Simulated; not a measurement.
All-electron atom: Ra2+ in [Rn]. All-electron calculation, scalar-relativistic Kohn-Sham, r2SCAN, spin-polarised, spherical densities, finite nucleus; meta-GGA in the generalised Kohn-Sham scheme; Fermi nuclear charge, rms radius 5.7211 fm. Program: a radial shooting solver on a logarithmic mesh with Libxc functionals.

Unscreened Slater integrals over Kohn-Sham orbitals (hartree). They are taken over the spin-up orbitals.

integral      value
F0(6p,6p)   0.43782
F2(6p,6p)   0.23993
F0(6p,6s)   0.47699
G1(6p,6s)   0.30039
F0(6p,5d)   0.53474
F2(6p,5d)   0.17594
G1(6p,5d)  0.056191
G3(6p,5d)  0.051984
F0(6s,6s)   0.53485
F0(6s,5d)   0.63170
G2(6s,5d)   0.11359
F0(5d,5d)   0.90396
F2(5d,5d)   0.47854
F4(5d,5d)   0.32425

The run behind this took 0.28 s (wall time) on one thread (processor not recorded).
